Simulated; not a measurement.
The gradient vanishes at this geometry of PH4 (point group C4v).

```xyz
5

P      0.0000     0.0000     0.5470
H      1.3751     0.0000    -0.1368
H      0.0000     1.3750    -0.1368
H     -1.3751     0.0000    -0.1368
H      0.0000    -1.3750    -0.1368
```
Charge 0, spin multiplicity 2.

Q: A frequency calculation with frozen-core MP2/6-31G, unrestricted as run follows. What does it show?

A: Saddle of order 3, 1386i, 197i, 197i cm⁻¹. Harmonic wavenumbers (cm⁻¹): 1386i, 197i, 197i, 954, 1282, 1382 (the lowest ones). The lowest imaginary mode moves mainly H2, H3, H4, H5. Stepping along it and relaxing lowers the energy by 126.9 kJ/mol: the bonds are kept, in a shape that is four-coordinate with largest angles of 171° and 99° (that point against this one: H–P 1.44/1.61 against 1.54 Å; sorted bond angles differing by up to 44°, perhaps another electronic state), and the point group is then C2v (first-order saddle, 655i cm⁻¹). Further pushes lead 48.7 kJ/mol lower still, to a shallow minimum of a very loose contact (lowest mode 30 cm⁻¹) (separated H3P + H (closest contact H···H 3.8 Å), P.[H]; Cs). At the final point <S²> of the reference = 0.75. At the first point: <S²> of the reference determinant is 0.86 against 0.75 for a pure state. At the end point: Which piece holds the spin is not read from the run. At the end point: Distances between the pieces and their soft modes are only loosely converged.
